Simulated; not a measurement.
Bh, configuration [Rn] 5f14 6d5 7s2 (the NIST ground configuration). Method: scalar-relativistic Kohn-Sham, BLYP, spin-polarised, spherical densities, point nucleus; open shells are filled with parallel spins first (spin-orbit coupling, left out, can overturn this in heavy ions); computed with a radial shooting solver on a logarithmic mesh with Libxc functionals.

Unscreened Slater integrals over Kohn-Sham orbitals (hartree). They are taken over the spin-up orbitals.

integral,value
"F0(6d,6d)",0.41712
"F2(6d,6d)",0.21483
"F4(6d,6d)",0.14096
"F0(6d,7s)",0.35337
"G2(6d,7s)",0.13680
"F0(6d,5f)",0.53562
"F2(6d,5f)",0.14723
"F4(6d,5f)",0.071654
"G1(6d,5f)",0.056693
"G3(6d,5f)",0.047410
"G5(6d,5f)",0.037187
"F0(6d,6p)",0.49973
"F2(6d,6p)",0.22935
"G1(6d,6p)",0.24740
"G3(6d,6p)",0.15439
"F0(7s,7s)",0.31912
"F0(7s,5f)",0.40969
"G3(7s,5f)",0.017309
"F0(7s,6p)",0.39219
"G1(7s,6p)",0.043363
"F0(5f,5f)",1.0862
"F2(5f,5f)",0.54775
"F4(5f,5f)",0.36226
"F6(5f,5f)",0.26797
"F0(5f,6p)",0.78618
"F2(5f,6p)",0.32220
"G2(5f,6p)",0.17284
"G4(5f,6p)",0.13350
"F0(6p,6p)",0.67303
"F2(6p,6p)",0.36816

Derived for the open shells (J is the average intra-shell exchange parameter used in DFT+U). 6d: Racah B = F2/49 - 5 F4/441 = 0.002786 hartree, C = 35 F4/441 = 0.01119 hartree, C/B = 4.02, F4/F2 = 0.656, J = (F2 + F4)/14 = 0.02541 hartree.

Timing: the run behind this took 0.53 s (wall time) on one thread (processor not recorded).
